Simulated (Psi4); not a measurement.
Psi4 input (wB97X-D/6-311+G**):

```
memory 1500 MB

molecule {
0 2
N     0.17179300    0.21719800    0.17938500
H    -0.29166900   -0.45401300    0.77957200
H    -0.53335700    0.68929400   -0.37327700
H     0.78301800   -0.28839200   -0.45016000
H    -1.16054000   -1.46727600   -1.21183100
symmetry c1
no_reorient
no_com
}

set {
  basis 6-311+G**
  reference uks
  scf_type pk
  dft_radial_points 99
  dft_spherical_points 590
  e_convergence 1e-8
  d_convergence 1e-7
  maxiter 150
}

e = energy('wb97x-d')
print_out(f'\nFINAL {e:.10f} DIPOLE {variable("CURRENT DIPOLE")[0]:.6f} {variable("CURRENT DIPOLE")[1]:.6f} {variable("CURRENT DIPOLE")[2]:.6f}\n')
```

Output:

```
   => Loading Basis Set <=

    Name: 6-311+G**
    Role: ORBITAL
    Keyword: BASIS
    atoms 1   entry N          line   150 file 6-311pgss.gbs
    atoms 2-5 entry H          line    42 file 6-311pgss.gbs

   => WB97X-D: Empirical Dispersion <=

    Chai and Head-Gordon Dispersion Correction
    Chai, J.-D.; Head-Gordon, M. (2010), J. Chem. Phys., 132: 6615-6620

        s6 =       1.000000

         ---------------------------------------------------------
                                   SCF
               by Justin Turney, Rob Parrish, Andy Simmonett
                          and Daniel G. A. Smith
                              UKS Reference
         ---------------------------------------------------------

  ==> Geometry <==

    Molecular point group: c1
    Full point group: C1

    Geometry (in Angstrom), charge = 0, multiplicity = 2:

       Center              X                  Y                   Z               Mass
    ------------   -----------------  -----------------  -----------------  -----------------
         N            0.171793000000     0.217198000000     0.179385000000    14.003074004430
         H           -0.291669000000    -0.454013000000     0.779572000000     1.007825032230
         H           -0.533357000000     0.689294000000    -0.373277000000     1.007825032230
         H            0.783018000000    -0.288392000000    -0.450160000000     1.007825032230
         H           -1.160540000000    -1.467276000000    -1.211831000000     1.007825032230

  Running in c1 symmetry.

  Rotational constants: A =      6.20745  B =      2.13613  C =      2.13613 [cm^-1]
  Rotational constants: A = 186094.64613  B =  64039.51816  C =  64039.51085 [MHz]
  Nuclear repulsion =   14.050331841118416

  Charge       = 0
  Multiplicity = 2
  Electrons    = 11
  Nalpha       = 6
  Nbeta        = 5

  ==> Algorithm <==

  SCF Algorithm Type is PK.
  DIIS enabled.
  MOM disabled.
  Fractional occupation disabled.
  Guess Type is SAD.
  Energy threshold   = 1.00e-08
  Density threshold  = 1.00e-07
  Integral threshold = 1.00e-12

  ==> Primary Basis <==

  Basis Set: 6-311+G**
    Blend: 6-311+G**
    Number of shells: 26
    Number of basis functions: 46
    Number of Cartesian functions: 47
    Spherical Harmonics?: true
    Max angular momentum: 2

  ==> DFT Potential <==

   => LibXC <=

    Version 7.1.2
    S. Lehtola, C. Steigemann, M. J. T. Oliveira, and M. A. L. Marques,  SoftwareX 7, 1–5 (2018) (10.1016/j.softx.2017.11.002)

   => Composite Functional: WB97X-D <=

    wB97X-D Hyb-GGA Exchange-Correlation Functional

    J.-D. Chai and M. Head-Gordon,  Phys. Chem. Chem. Phys. 10, 6615–6620 (2008) (10.1039/B810189B)

    Deriv               =              1
    GGA                 =           TRUE
    Meta                =          FALSE

    Exchange Hybrid     =           TRUE
    MP2 Hybrid          =          FALSE

   => Exchange-Correlation Functionals <=

    1.0000   wB97X-D range-separated functional

   => Exact (HF) Exchange <=

    0.7780            HF,LR [omega = 0.2000]
    0.2220               HF

   => LibXC Density Thresholds  <==

    XC_HYB_GGA_XC_WB97X_D:  1.00E-14

   => Molecular Quadrature <=

    Radial Scheme          =       TREUTLER
    Pruning Scheme         =           NONE
    Nuclear Scheme         =       TREUTLER

    Blocking Scheme        =         OCTREE
    BS radius alpha        =              1
    Pruning alpha          =              1
    Radial Points          =             99
    Spherical Points       =            590
    Total Points           =         283264
    Total Blocks           =           2098
    Max Points             =            256
    Max Functions          =             46
    Weights Tolerance      =       1.00E-15

  ==> Integral Setup <==

  Using in-core PK algorithm.
   Calculation information:
      Number of atoms:                   5
      Number of AO shells:              26
      Number of primitives:             43
      Number of atomic orbitals:        47
      Number of basis functions:        46

      Integral cutoff                 1.00e-12
      Number of threads:                 1

  Performing in-core PK
  Using 1754463 doubles for integral storage.
  We computed 61662 shell quartets total.
  Whereas there are 61776 unique shell quartets.

  Computing range-separated integrals for PK
  We computed 61662 wK shell quartets total.
  Whereas there are 61776 wK unique shell quartets.

  ==> DiskJK: Disk-Based J/K Matrices <==

    J tasked:                  Yes
    K tasked:                  Yes
    wK tasked:                 Yes
    Omega:               2.000E-01
    Schwarz Cutoff:          1E-12


  Cached 100.0% of DFT collocation blocks in 0.356 [GiB].

  Minimum eigenvalue in the overlap matrix is 2.7364186533E-03.
  Reciprocal condition number of the overlap matrix is 4.3887408938E-04.
    Using symmetric orthogonalization.

  ==> Pre-Iterations <==

  SCF Guess: Superposition of Atomic Densities via on-the-fly atomic UHF (no occupation information).

   -------------------------
    Irrep   Nso     Nmo
   -------------------------
     A         46      46
   -------------------------
    Total      46      46
   -------------------------

  ==> Iterations <==

                        Total Energy        Delta E     RMS |[F,P]|

   @UKS iter SAD:   -56.51999558316902   -5.65200e+01   0.00000e+00
   @UKS iter   1:   -56.86345577758719   -3.43460e-01   1.47922e-02 ADIIS/DIIS
   @UKS iter   2:   -56.82192618274632    4.15296e-02   1.58625e-02 ADIIS/DIIS
   @UKS iter   3:   -57.05833042381251   -2.36404e-01   7.14026e-04 ADIIS/DIIS
   @UKS iter   4:   -57.05954063643525   -1.21021e-03   1.82498e-04 ADIIS/DIIS
   @UKS iter   5:   -57.05975250270232   -2.11866e-04   9.43526e-05 DIIS
   @UKS iter   6:   -57.05981608280893   -6.35801e-05   3.84392e-05 DIIS
   @UKS iter   7:   -57.05982784623106   -1.17634e-05   9.78276e-06 DIIS
   @UKS iter   8:   -57.05982851670433   -6.70473e-07   2.21657e-06 DIIS
   @UKS iter   9:   -57.05982853885838   -2.21541e-08   5.22951e-07 DIIS
   @UKS iter  10:   -57.05982853997293   -1.11455e-09   1.07871e-07 DIIS
   @UKS iter  11:   -57.05982854001716   -4.42242e-11   2.10173e-08 DIIS
  Energy and wave function converged.

  ==> Post-Iterations <==

   Electrons on quadrature grid:
      Nalpha   =    6.0000001343 ; deviation = 1.343e-07
      Nbeta    =    5.0000001280 ; deviation = 1.280e-07
      Ntotal   =   11.0000002623 ; deviation = 2.623e-07

   @Spin Contamination Metric:   2.696404733E-03
   @S^2 Expected:                7.500000000E-01
   @S^2 Observed:                7.526964047E-01
   @S   Expected:                5.000000000E-01
   @S   Observed:                5.000000000E-01

    Orbital Energies [Eh]
    ---------------------

    Alpha Occupied:

       1A    -14.417288     2A     -0.961880     3A     -0.560116
       4A     -0.560115     5A     -0.418586     6A     -0.344194

    Alpha Virtual:

       7A      0.101275     8A      0.152037     9A      0.152038
      10A      0.204643    11A      0.227353    12A      0.227354
      13A      0.300285    14A      0.358023    15A      0.562076
      16A      0.562076    17A      0.679078    18A      0.794721
      19A      0.794722    20A      0.828579    21A      1.034667
      22A      1.193456    23A      1.193462    24A      1.359079
      25A      1.359079    26A      1.417757    27A      1.592405
      28A      1.755121    29A      1.755121    30A      1.757560
      31A      2.012130    32A      2.012132    33A      2.316729
      34A      2.362801    35A      2.566793    36A      2.566795
      37A      2.739460    38A      2.739461    39A      2.787204
      40A      3.070866    41A      3.128163    42A      3.128164
      43A      4.109914    44A      4.827989    45A      4.827991
      46A     35.760471

    Beta Occupied:

       1A    -14.415905     2A     -0.957711     3A     -0.558846
       4A     -0.558845     5A     -0.355495

    Beta Virtual:

       6A     -0.028062     7A      0.110743     8A      0.151840
       9A      0.151840    10A      0.207733    11A      0.226534
      12A      0.226535    13A      0.305533    14A      0.454188
      15A      0.562310    16A      0.562310    17A      0.706896
      18A      0.795510    19A      0.795510    20A      0.836364
      21A      1.037574    22A      1.194133    23A      1.194139
      24A      1.503454    25A      1.503455    26A      1.517415
      27A      1.592233    28A      1.756374    29A      1.756375
      30A      1.808992    31A      2.013466    32A      2.013467
      33A      2.364626    34A      2.566681    35A      2.566682
      36A      2.641208    37A      2.742133    38A      2.742134
      39A      2.821470    40A      3.125178    41A      3.129938
      42A      3.129939    43A      4.116408    44A      4.829702
      45A      4.829705    46A     35.762049

    Final Occupation by Irrep:
              A
    DOCC [     5 ]
    SOCC [     1 ]
    NA   [     6 ]
    NB   [     5 ]

  @UKS Final Energy:   -57.05982854001716

   => Energetics <=

    Nuclear Repulsion Energy =             14.0503318411184157
    One-Electron Energy =                -104.3243037341597415
    Two-Electron Energy =                  38.8445750918264636
    DFT Exchange-Correlation Energy =      -5.6296568520407773
    Empirical Dispersion Energy =          -0.0007748867615248
    VV10 Nonlocal Energy =                  0.0000000000000000
    Total Energy =                        -57.0598285400171576

  UHF NO Occupations:
  HONO-2 :    4  A 1.9999959
  HONO-1 :    5  A 1.9986621
  HONO-0 :    6  A 1.0000000
  LUNO+0 :    7  A 0.0013379
  LUNO+1 :    8  A 0.0000041
  LUNO+2 :    9  A 0.0000036
  LUNO+3 :   10  A 0.0000036

Computation Completed

Properties will be evaluated at   0.000000,   0.000000,   0.000000 [a0]

Properties computed using the SCF density matrix

 Multipole Moments:

 ------------------------------------------------------------------------------------
     Multipole            Electronic (a.u.)      Nuclear  (a.u.)        Total (a.u.)
 ------------------------------------------------------------------------------------

 L = 1.  Multiply by 2.5417464519 to convert [e a0] to [Debye]
 Dipole X            :         -0.2776746            0.0000057           -0.2776689
 Dipole Y            :         -0.3510527           -0.0000019           -0.3510546
 Dipole Z            :         -0.2899355           -0.0000019           -0.2899374
 Magnitude           :                                                    0.5332945

 ------------------------------------------------------------------------------------

FINAL -57.0598285400 DIPOLE -0.277669 -0.351055 -0.289937

*** Psi4 exiting successfully. Buy a developer a beer!
```

The geometry given is a B3LYP-D3(BJ)/def2-TZVP minimum.
